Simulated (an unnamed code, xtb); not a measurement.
One start relaxed at several levels (xtb for GFN2-xTB, else the unnamed code in def2-TZVP; the unnamed code runs unrestricted): H9Si4 (intended: SMILES [SiH3][Si]([SiH3])[SiH3]), every atom displaced at random, sigma 0.10 A.

```xyz
13

Si    -2.0344    -0.0811     1.0155
Si    -0.0708    -0.5244    -0.2970
Si     0.5812     1.5140    -1.4188
Si     1.5966    -1.7118     0.4658
H     -3.3997    -0.1061     0.0442
H     -2.1778     1.1478     1.5833
H     -2.0978    -1.1309     1.9123
H     -0.5962     2.0801    -2.4909
H      1.5873     1.5791    -2.0901
H      0.5975     2.9249    -0.5488
H      2.8934    -0.8741     0.3242
H      1.6001    -2.8896    -0.4379
H      1.5207    -1.9280     1.9381
```
Charge 0, spin multiplicity 2.

Bonds are judged by distance (1.2 times the sum of covalent radii, 1.32 for bridging hydrogen, 1.5 where pieces are held stiffly; atoms across a flat four-ring of two O, N, S or halogen bridges, and doubly bridged s-block atoms, are not joined).

The multiplicity alone is fixed; the levels may sit in different spatial states.

```tsv
level	first stationary point	lowering from it (kcal/mol)	final structure	point group	Si–Si bonds (Å)	Si–H bonds (Å)	lowest mode (cm⁻¹)	rough cost (core-s, shared machine)
GFN2-xTB	minimum	0.0	same bonds	C3v	2.316	1.467 to 1.470	42	-
PBE	minimum	0.0	same bonds	C3v	2.336	1.497 to 1.500	59	500
B3LYP (VWN5)	minimum	0.0	same bonds	C3v	2.340 to 2.341	1.484 to 1.487	59	900
```

GFN2-xTB: This xTB method has no spin polarisation; the multiplicity only sets the occupations.
PBE, B3LYP (VWN5): At the end point <S²> = 0.75.
